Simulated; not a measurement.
Values are calculated unless marked as measured or tabulated.
Coulomb parameter of the 5f shell of the californium ion Cf2+ in the model configuration [Rn] 5f8.5 7s1.5, as a second difference U = [E(n + 0.5) + E(n - 0.5) - 2 E(n)] / (0.5)^2 with all orbitals relaxed. "Bare": the charge of the atom changes with n. "Screened": the 7s shell takes up the change at fixed total charge, which measures U(5f,5f) + U(7s,7s) - 2 U(5f,7s). Level of theory: Dirac Kohn-Sham, LDA (Slater exchange, Perdew-Wang correlation), spin-unpolarised, spherical densities, finite nucleus; open shells are shared between the two j in proportion to 2j + 1; Fermi nuclear charge, rms radius 5.84 fm (estimated from 0.836 A^(1/3) + 0.57 fm) (a radial shooting solver on a logarithmic mesh with Libxc functionals).

case              configuration  E - E(n) (eV)
start          [Rn] 5f8.5 7s1.5          0.000
bare +0.5        [Rn] 5f9 7s1.5        -11.809
bare -0.5        [Rn] 5f8 7s1.5         15.482
screened +0.5      [Rn] 5f9 7s1         -3.903
screened -0.5      [Rn] 5f8 7s2          5.048

U(bare) = 14.692 eV, U(screened by 7s) = 4.579 eV.

Timing: 5 timed runs behind this took 0.18 to 0.19 s of wall time each (median 0.18 s), on one thread (processor not recorded).
